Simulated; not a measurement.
Problem. At74+, 11 electrons, occupied as [Ne] 3s1. Calculated with a radial shooting solver on a logarithmic mesh with Libxc functionals: Dirac Kohn-Sham, PBE, spin-unpolarised, spherical densities, point nucleus. Some entries of the table are withheld. Estimate them.

| orbital | occ. | eigenvalue (eV) | r(max) (bohr) |
|---|---|---|---|
| 1s1/2 | 2 | -102940.4 | 0.009285 |
| 2s1/2 | 2 | (1) | 0.05412 |
| 2p1/2 | 2 | (2) | (3) |
| 2p3/2 | 4 | (4) | (5) |
| 3s1/2 | 1 | (6) | 0.1452 |

Solution. 
(1) 2s1/2 eigenvalue (eV): -24108.27
(2) 2p1/2 eigenvalue (eV): -23547.70
(3) 2p1/2 r(max) (bohr): 0.03928
(4) 2p3/2 eigenvalue (eV): -20861.29
(5) 2p3/2 r(max) (bohr): 0.04718
(6) 3s1/2 eigenvalue (eV): -9949.448

Run time: the calculation behind this took 0.06 s of wall time on one thread (processor not recorded).
